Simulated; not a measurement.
`N=C1[CH2][GeH2][O]1` → 2 C• + Ge• + 5 H• + N• + O•  (atomization)

Isolated molecules relaxed with PBE0-D4/def2-TZVP; ΔE leaves out vibrations. CCSD(T)/CBS is the MP2 limit (def2-TZVPP, def2-QZVPP) plus CCSD(T) − MP2 in def2-TZVPP, frozen cores. This one scheme is used for every species, atoms too. DFT in def2-TZVPP. B3LYP here is the variant with VWN-RPA as its local correlation; programs differ in this. Open shells (•) are unrestricted, without spin–orbit coupling. Spin–orbit coupling would lower the free atoms: a little for C, O; clearly for Ge. For Ge outer-core shells are correlated without core-valence functions, so the limit isn't a true one: a few kJ/mol of doubt a bond, and 10 to 20 or more in all where bonds break to atoms. Scalar relativity is left out up to krypton. One conformer a species, not always the lowest.

```
             level  ΔE (kJ/mol)
           PBE0-D4       3803.5
             B3LYP       3745.2
    MP2/def2-TZVPP       3768.7
SCS-MP2/def2-TZVPP       3741.9
CCSD(T)/def2-TZVPP       3685.4
SCS-MP2/def2-QZVPP       3812.1
      HF/CBS(def2)       2562.0
     MP2/CBS(def2)       3870.6
```

(1) What does CCSD(T)/CBS give? (Estimate.)

Largest T1 diagnostic among the species: 0.014.

Results:

(1) The calculation gave: +3787.3 kJ/mol. The listed levels differ from it by 16.2, -42.1, -18.6, -45.4, -101.9, 24.8, -1225.3, 83.3 kJ/mol.

The D4 term adds +33.6 kJ/mol with B3LYP and +17.4 kJ/mol with PBE0; it sums over pairs of atoms, weighted by their polarisabilities, and B3LYP, whose exchange is more repulsive, gets the larger term. In def2-TZVPP, CCSD(T) changes the Hartree–Fock value by +1128.3 kJ/mol (the triples alone add +79.3 kJ/mol) and MP2 changes it by +1211.5 kJ/mol; breaking electron pairs costs correlation energy, which Hartree–Fock lacks. From PBE to PBE0 (25 % exact exchange), in def2-TZVPP and without D4, ΔE moves by −105.7 kJ/mol: exact exchange takes away binding that semilocal exchange gives to molecules.

For atomizations the MP2-based limit and the directly extrapolated one differ by several kJ/mol either way, and by 10 to 25 for some Ge, Se and Sn compounds, so smaller differences from it don't rank the levels.

Wall-clock times of runs on species here (10 atoms): PBE0-D4/def2-TZVPP single point, 3.5 s; MP2/def2-QZVPP single point, 26 s; PBE0-D4/def2-TZVP relaxation, 31 s; CCSD(T)/def2-TZVPP single point, 3.5 min. They ran on 4 threads of Arm Neoverse V1. The hosts were shared with other jobs. The program was a development build.
